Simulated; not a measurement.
Values are calculated unless marked as measured or tabulated.
Species: Zr2+. Configuration: [Kr] 4d2.

Code: a radial shooting solver on a logarithmic mesh with Libxc functionals. Model: Dirac Kohn-Sham, BP86, spin-unpolarised, spherical densities, point nucleus; open shells fill j = l - 1/2 first.

Energy parts (eV):
| part | energy |
|---|---|
| total | -97934.747 |
| kinetic | 101209.311 |
| electron-nucleus | -235777.174 |
| Hartree | 39751.127 |
| exchange-correlation | -3118.012 |

Orbitals (lengths in bohr, moments of r in powers of bohr; <r^-3> diverges for s and p1/2; r(max) is where P^2 peaks):
1s1/2: occ. 2; eigenvalue (eV) -17836.09; r(max) 0.02413; <1/r> 41.26; <r^4> 8.867e-06; small-component weight 2.12e-02
2s1/2: occ. 2; eigenvalue (eV) -2483.426; r(max) 0.1371; <1/r> 9.342; <r^4> 0.001671; small-component weight 4.31e-03
2p1/2: occ. 2; eigenvalue (eV) -2274.562; r(max) 0.1070; <1/r> 9.316; <r^4> 0.001120; small-component weight 4.31e-03
2p3/2: occ. 4; eigenvalue (eV) -2188.659; <r^-3> 2035; r(max) 0.1106; <1/r> 8.913; <r^4> 0.001241; small-component weight 4.18e-03
3s1/2: occ. 2; eigenvalue (eV) -419.1613; r(max) 0.4083; <1/r> 3.161; <r^4> 0.09053; small-component weight 1.12e-03
3p1/2: occ. 2; eigenvalue (eV) -341.4267; r(max) 0.3962; <1/r> 3.055; <r^4> 0.09611; small-component weight 1.07e-03
3p3/2: occ. 4; eigenvalue (eV) -327.7511; <r^-3> 327.9; r(max) 0.4053; <1/r> 2.959; <r^4> 0.1049; small-component weight 1.03e-03
3d3/2: occ. 4; eigenvalue (eV) -190.7169; <r^-3> 46.46; r(max) 0.3458; <1/r> 2.755; <r^4> 0.1196; small-component weight 9.16e-04
3d5/2: occ. 6; eigenvalue (eV) -188.2190; <r^-3> 44.49; r(max) 0.3485; <1/r> 2.730; <r^4> 0.1232; small-component weight 9.06e-04
4s1/2: occ. 2; eigenvalue (eV) -68.9931; r(max) 1.078; <1/r> 1.120; <r^4> 4.225; small-component weight 2.36e-04
4p1/2: occ. 2; eigenvalue (eV) -48.1442; r(max) 1.162; <1/r> 0.9983; <r^4> 6.823; small-component weight 1.93e-04
4p3/2: occ. 4; eigenvalue (eV) -46.3598; <r^-3> 42.89; r(max) 1.187; <1/r> 0.9720; <r^4> 7.459; small-component weight 1.86e-04
4d3/2: occ. 2; eigenvalue (eV) -17.4373; <r^-3> 2.992; r(max) 1.559; <1/r> 0.6613; <r^4> 41.09; small-component weight 9.26e-05
4d5/2: occ. 0; eigenvalue (eV) -17.2816; <r^-3> 2.854; r(max) 1.571; <1/r> 0.6559; <r^4> 42.29; small-component weight 9.13e-05
5s1/2: occ. 0; eigenvalue (eV) -15.9919; r(max) 2.837; <1/r> 0.4103; <r^4> 184.0; small-component weight 4.34e-05
5p1/2: occ. 0; eigenvalue (eV) -11.6603; r(max) 3.339; <1/r> 0.3442; <r^4> 377.1; small-component weight 3.22e-05
5p3/2: occ. 0; eigenvalue (eV) -11.4273; <r^-3> 5.644; r(max) 3.403; <1/r> 0.3377; <r^4> 404.0; small-component weight 3.14e-05

The highest occupied level is 4d3/2 at -17.437 eV. Summed over all electrons, <r^2> = 30.24 bohr^2, which gives a Langevin (diamagnetic) susceptibility term of -24 x 10^-6 cm^3/mol. The density falls to 0.001 e/bohr^3 at r = 3.63 bohr.

Run time: the calculation behind this took 0.12 s of wall time on one thread (processor not recorded).
